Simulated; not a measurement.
All-electron atom: At68+ in [Ne] 3s2 3p5.

Calculated with a radial shooting solver on a logarithmic mesh with Libxc functionals: Dirac Kohn-Sham, BLYP, spin-unpolarised, spherical densities, finite nucleus; open shells fill j = l - 1/2 first; Fermi nuclear charge, rms radius 5.5391 fm.

Energy parts (eV):
part                       energy
total                  -475559.86
kinetic                 582831.97
electron-nucleus      -1098177.92
Hartree                  45513.20
exchange-correlation     -5727.11

Orbitals (lengths in bohr, moments of r in powers of bohr; <r^-3> diverges for s and p1/2; r(90%) holds 90 % of the orbital's charge):
orbital  occ.  eigenvalue (eV)      <r>  <1/r>  r(90%)  <r^-3>
1s1/2       2        -101402.2  0.01529  107.2  0.0281       -
2s1/2       2        -22873.15  0.06303  26.93  0.0990       -
2p1/2       2        -22278.17  0.05148  26.83  0.0862       -
2p3/2       4        -19631.31  0.06051  21.00  0.0980   27130
3s1/2       2        -9045.259   0.1549  10.61   0.227       -
3p1/2       2        -8820.458   0.1448  10.52   0.217       -
3p3/2       3        -8120.105   0.1585  8.930   0.235    7733

The highest occupied level is 3p3/2 at -8120.1 eV. Summed over all electrons, <r^2> = 0.2260 bohr^2, which gives a Langevin (diamagnetic) susceptibility term of -0.179 x 10^-6 cm^3/mol. For comparison, the ionisation energy in NIST's Atomic Spectra Database is 8180 eV (theoretical). In exact Kohn-Sham theory the highest level is minus the ionisation energy, but local and semilocal functionals leave it too shallow, through self-interaction and a potential that decays too fast; potentials with the right tail come closer. The density falls to 0.001 e/bohr^3 at r = 0.50 bohr. The electron density at the nucleus is 3.495e+06 e/bohr^3.

Beside tabulated values, note that spin-unpolarised runs miss the spin-polarisation part of the exchange energy of open shells.

Cost: the run behind this took 0.06 s on one thread (processor not recorded).
